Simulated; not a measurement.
Species: [B10H10]2- (charge -2, multiplicity 1).

**Question.** Give a relaxed geometry from the program with PBE0-D3(BJ)/def2-SVPD.

**Answer.** the end point of this relaxation.
Cartesian coordinates (Å) in one orientation:
```xyz
20

B     -0.651    -0.082    -1.749
B      0.651     0.082     1.749
B     -1.160    -0.893    -0.337
B      1.479    -0.044     0.262
B      0.317     1.327     0.631
B      0.557    -1.002    -0.971
B     -1.086     0.936    -0.450
B      0.631     0.827    -1.085
B     -0.950     0.110     1.159
B      0.212    -1.260     0.791
H     -1.074    -0.135    -2.885
H      1.074     0.135     2.885
H     -2.095    -1.673    -0.385
H      2.696    -0.094     0.244
H      0.505     2.490     0.939
H      1.144    -1.878    -1.581
H     -1.955     1.776    -0.599
H      1.284     1.571    -1.795
H     -1.884     0.196     1.935
H      0.307    -2.387     1.241
```
